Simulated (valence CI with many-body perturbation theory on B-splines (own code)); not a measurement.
Run record, Sg33+

Calculated by configuration interaction combined with many-body perturbation theory (CI+MBPT): five valence electrons over a frozen Dirac-Fock core [Xe] 4f14, a basis of 7 s, 7 p, 8 d, 6 f, 4 g, 1 h functions for each j, with the one-electron correlation potential Σ1 (screened to all orders), the two-electron term Σ2, the three-electron term Σ3, Breit, model QED; selected single and double excitations, second order for the rest (own B-spline code, finite nucleus).

Command, and the settings that its task file holds:

```sh
python run_cv.py task.json out
```

```
atom Sg  Z=106  mass_number=269  rms_radius_fm=5.9666
core [Xe] 4f14
valence 5d5
avg = 1
basis = M
breit = 1
cap = 40000
capref = 1200
cscale = 1
de = 0.0
dress = 0
eps = 2e-08
h = 0.27
hh = 1
l2 = 3
lcore = 6
maxit = 60
n2 = 5
natural = 1
nlev = 45
nno = [4, 4, 5, 4, 3, 1]
nroot = 26
nsp = [3, 3, 3, 2, 1, 0]
pt2 = 1
qed = 1
rpa = 1
s1 = 1
s2 = 1
s3 = 1
screen = 1
tol = 2e-05
```

(1) Roughly how long does this run take on one core of Arm Neoverse V1, and how much memory?

Log. The first blocks belong to the next ion, which gives the ionisation energy. Fields: 2J, parity (1 odd), roots, reference size, generating configurations, candidates as configurations/state functions, variational space P, stored matrix elements, Davidson steps; e2 is the range of second-order energies in hartree. The first line gives the box (bohr), its intervals, the orbitals and the steps of their self-consistent field. Window is the range of levels sought, series limit the energy at which the first omitted orbital would enter, core excitation an estimate of the first excitation out of the core, left out the lowest levels not solved, and shifts from estimates the range by which levels moved from their first estimate, all in cm⁻¹.

```
rmax 5.5 intervals 59 orbitals 59 references ['5d5', '5d4 5f', '5d4 6s', '5d4 6p', '5d3 5f2'] scf 5 t 1.8
2J=0 par=0 roots 2 ref 7 generators 4 cand 2416/4473 P 1209/2224 nnz 0 it 4
2J=0 par=0 roots 2 ref 7 generators 11 cand 9762/24816 P 1832/3592 nnz 2.1e+06 it 5
   second order: generators 15 cand 14768/38903 e2 -0.00003 -0.00001
reference levels 626, estimated 37, window 907024 1/cm; series limit 4796355, core excitation 1150662
2J=5 par=0 roots 10 ref 24 generators 14 cand 12966/429762 P 641/7995 nnz 1.3e+07 it 5
2J=5 par=0 roots 10 ref 24 generators 20 cand 17259/610762 P 1974/26914 nnz 1.3e+08 it 7
   second order: generators 38 cand 28023/1151273 e2 -0.00066 -0.00035
2J=7 par=0 roots 7 ref 20 generators 9 cand 12958/478414 P 509/7996 nnz 1.5e+07 it 4
2J=7 par=0 roots 7 ref 20 generators 15 cand 17256/656992 P 1502/24596 nnz 1.2e+08 it 8
   second order: generators 27 cand 23340/964554 e2 -0.00074 -0.00054
2J=3 par=0 roots 7 ref 19 generators 10 cand 12909/325056 P 701/7992 nnz 1.4e+07 it 5
2J=3 par=0 roots 7 ref 19 generators 15 cand 17074/437035 P 2157/25960 nnz 1.2e+08 it 7
   second order: generators 32 cand 25622/758334 e2 -0.00036 -0.00022
2J=11 par=0 roots 3 ref 7 generators 7 cand 12639/423923 P 674/7975 nnz 1.5e+07 it 4
2J=11 par=0 roots 3 ref 7 generators 12 cand 14543/516108 P 1968/25350 nnz 1.3e+08 it 5
   second order: generators 21 cand 20432/886248 e2 -0.00025 -0.00025
2J=9 par=0 roots 5 ref 14 generators 9 cand 12852/472842 P 562/7989 nnz 1.5e+07 it 5
2J=9 par=0 roots 5 ref 14 generators 13 cand 14834/568046 P 1599/24760 nnz 1.2e+08 it 9
   second order: generators 25 cand 20980/952529 e2 -0.00065 -0.00041
2J=1 par=0 roots 4 ref 13 generators 9 cand 12631/174312 P 1175/7998 nnz 1.3e+07 it 5
2J=1 par=0 roots 4 ref 13 generators 15 cand 16405/231111 P 2855/20812 nnz 5.9e+07 it 5
   second order: generators 26 cand 21776/327694 e2 -0.00013 -0.00008
2J=13 par=0 roots 1 ref 3 generators 2 cand 7153/242323 P 667/7993 nnz 1.8e+07 it 4
2J=13 par=0 roots 1 ref 3 generators 6 cand 13203/423093 P 1528/18138 nnz 7.6e+07 it 5
   second order: generators 11 cand 16322/628926 e2 -0.00016 -0.00016
left out: unestimated 1420373, estimated none, shifts from estimates -292 to 0
operators 6.0
```

The Davidson iterations converged.

No measured spectrum was set against this ion. As an estimate, large intervals hold to a few tenths of a per cent, small ones and those within an open d or f shell to about a per cent. The list stops below the first excitations out of the core. Only levels of the ground parity were solved; by the run's estimate the other parity begins above the list, which can be wrong where configurations are misplaced.

| Quantity | Value |
| --- | --- |
| Valence energy | -216.5321 hartree |
| Ionisation energy | 1074.9 eV (NIST: 1073 ± 5 eV (theoretical)) |
| Reference configurations for the orbitals | 5d5, 5d4 5f, 5d4 6s, 5d4 6p, 5d3 5f2 |
| Radial orbitals | 59 |
| Box radius | 5.543 bohr |
| Largest variational space | 26914 |
| Lowest levels | (5d3/2^4 5d5/2) J=5/2 0.000, (5d3/2^3 5d5/2^2) J=5/2 [a] 23.567, (5d3/2^3 5d5/2^2) J=7/2 [a] 26.940, (5d3/2^3 5d5/2^2) J=3/2 [a] 27.385, (5d3/2^3 5d5/2^2) J=11/2 27.802, (5d3/2^3 5d5/2^2) J=9/2 29.052, (5d3/2^3 5d5/2^2) J=5/2 [b] 30.024, (5d3/2^3 5d5/2^2) J=1/2 31.092, (5d3/2^3 5d5/2^2) J=7/2 [b] 31.231, (5d3/2^3 5d5/2^2) J=3/2 [b] 36.297, (5d3/2^2 5d5/2^3) J=5/2 [a] 50.191, (5d3/2^2 5d5/2^3) J=7/2 [a] 52.814, (5d3/2^2 5d5/2^3) J=11/2 53.386, (5d3/2^2 5d5/2^3) J=9/2 [a] 53.738 eV |

Levels are named by their leading jj configuration (3d3/2^4 stands for four electrons in 3d with j = 3/2), which in mixed levels can hold well under half, so a name can repeat and another be missing. Letters in brackets count levels of one name in rising energy.

## Answers

(1) 5.3 min on 1 thread of Arm Neoverse V1, on a shared host, peak memory 1.4 GiB.
